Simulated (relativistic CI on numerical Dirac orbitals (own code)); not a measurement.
Sensitivity of the levels of Cm51+ to α and to the nuclear radius

These numbers are calculated, not measured: Dirac-Coulomb-Breit CI, orbitals from a KLI potential per configuration, derivatives by finite differences, unscaled Slater integrals, QED left out (own radial code, finite nucleus).

CI space (outside the closed core [Ar] 3d10): 4s²4p⁶4d⁹, 4s²4p⁶4d⁸4f, 4s²4p⁵4d¹⁰, 4s²4p⁵4d⁹4f, 4s4p⁶4d¹⁰, 4s4p⁶4d⁹4f, 4s²4p⁴4d¹⁰4f, 4s²4p⁶4d⁸5s. Levels of other configurations are missing.

With x = (α/α₀)² − 1 an excitation energy changes as ω = ω₀ + qx; K = 2q/ω₀ is the relative enhancement. Terms are leading LS components, so labels can repeat. The field-shift factor is F = δν/δ⟨r²⟩ for the transition from the lowest level.

Lowest level 4s²4p⁶4d⁹ ²D5/2.

```
              Level  ω₀ (cm⁻¹)  q (cm⁻¹)  F (GHz/fm²)
    4s²4p⁶4d⁹ ²D3/2     552221    571600           53
 4s²4p⁶4d⁸4f ²F°5/2    2401850     18330          122
 4s²4p⁶4d⁸4f ⁴P°3/2    2417792     35570          123
 4s²4p⁶4d⁸4f ⁴F°7/2    2425408     26690          124
4s²4p⁶4d⁸4f ²I°13/2    2452343     11650          124
 4s²4p⁶4d⁸4f ⁴G°9/2    2462932     20660          125
 4s²4p⁶4d⁸4f ²F°5/2    2463438     28870          124
4s²4p⁶4d⁸4f ⁴H°11/2    2480123     18820          124
 4s²4p⁶4d⁸4f ²G°7/2    2502795     24820          122
 4s²4p⁶4d⁸4f ²D°3/2    2509481     24650          125
 4s²4p⁶4d⁸4f ²H°9/2    2533102     21010          125
 4s²4p⁶4d⁸4f ²P°1/2    2540198     18680          124
4s²4p⁶4d⁸4f ⁴I°15/2    2588499    164300          143
```

At this charge energies of transitions that change n are usually good to better than 1 %, and those within a shell (Δn = 0) to a few per cent.

Task: Which transition from the lowest level has the largest |K|?

Result: 4s²4p⁶4d⁹ ²D3/2 at 552221 cm⁻¹, K = 2.07.
